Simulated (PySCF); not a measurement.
C₆H₉NS.
SMILES: `s1ccc(C(C)C)n1`

The closed-shell SCF was solved with PySCF and density fitting under several settings on one GFN2-xTB geometry (grid level 2 and gas phase unless stated).

```
                                                                             settings  basis functions  SCF cycles     E (Eh)  HOMO (eV)  LUMO (eV)  dipole (D)
                                                                        PBE0/pcSseg-1              188          14  -686.4522      -7.32      -0.74        2.23
                                                                       PBE0/def2-SVPD              239          14  -686.1956      -7.29      -0.80        2.24
                 PW91/pcSseg-0, damping 0.1 at the start, DIIS from the seventh cycle               94          28  -685.7488      -6.30      -1.71        2.51
PBE0/pcSseg-1, IEF-PCM tetrahydrofuran, energy threshold 1e-08 Eh, start guess huckel              188          12  -686.4583      -7.35      -0.77        3.05
                                                                        PBE0/pcSseg-0               94          14  -685.3571      -7.72      -0.85        2.73
```

Problem. Estimate the rows for these settings: (1) PBE0/pcseg-1, fitting basis def2-qzvpp-jkfit, damping 0.2 at the start, DIIS from the seventh cycle; (2) BHandHLYP/6-31++G**, IEF-PCM chloroform; (3) BP86/def2-SVPD, fitting basis def2-qzvpp-jkfit, start guess sap.

Solution. 
| settings | basis functions | SCF cycles | E (Eh) | HOMO (eV) | LUMO (eV) | dipole (D) |
| --- | --- | --- | --- | --- | --- | --- |
| PBE0/pcseg-1, fitting basis def2-qzvpp-jkfit, damping 0.2 at the start, DIIS from the seventh cycle | 161 | 17 | -686.4298 | -7.34 | -0.75 | 2.23 |
| BHandHLYP/6-31++G**, IEF-PCM chloroform | 202 | 13 | -686.8071 | -8.15 | 0.24 | 3.20 |
| BP86/def2-SVPD, fitting basis def2-qzvpp-jkfit, start guess sap | 239 | 20 | -686.7130 | -6.35 | -1.76 | 2.13 |

Problem. Over all rows, what range does the HOMO–LUMO gap span?

Solution. From 4.59 eV to 8.39 eV.

Problem. Compare two rows with the functional PBE0: PBE0/pcSseg-0 and PBE0/pcseg-1, fitting basis def2-qzvpp-jkfit, damping 0.2 at the start, DIIS from the seventh cycle. Which energy is lower, and by how much?

Solution. PBE0/pcseg-1, fitting basis def2-qzvpp-jkfit, damping 0.2 at the start, DIIS from the seventh cycle (161 functions) lies 1.0727 Eh or 673 kcal/mol below PBE0/pcSseg-0 (94 functions).

Cycle counts include a coarse-grid stage where the run had one. All basis functions are spherical, in the Pople sets too. Geometry: GFN2-xTB, one conformer.

Shape of the structure used: `[CH3:1][CH:2]([CH3:3])[c:4]1[cH:5][cH:6][s:7][n:8]1`: C1–C2–C4–C5 -61°.

Wall-clock times with 17 atoms in the input: PBE0/pcSseg-0 NMR shielding, 9.5 s; PW91/pcSseg-0 NMR shielding, 28 s; PBE0/pcSseg-1 NMR shielding (2 runs), 31 to 34 s each; BHandHLYP/6-31++G** NMR shielding, 32 s; TDDFT PBE0/pcseg-1, 53 s; TDDFT PBE0/def2-SVPD, 71 s; BP86/def2-SVPD indirect spin-spin coupling, 78 s. They ran on one thread of Arm Neoverse V1 (where recorded). The times give a sense of scale, and aren't a controlled comparison. Some hosts were shared, so the times are rough.
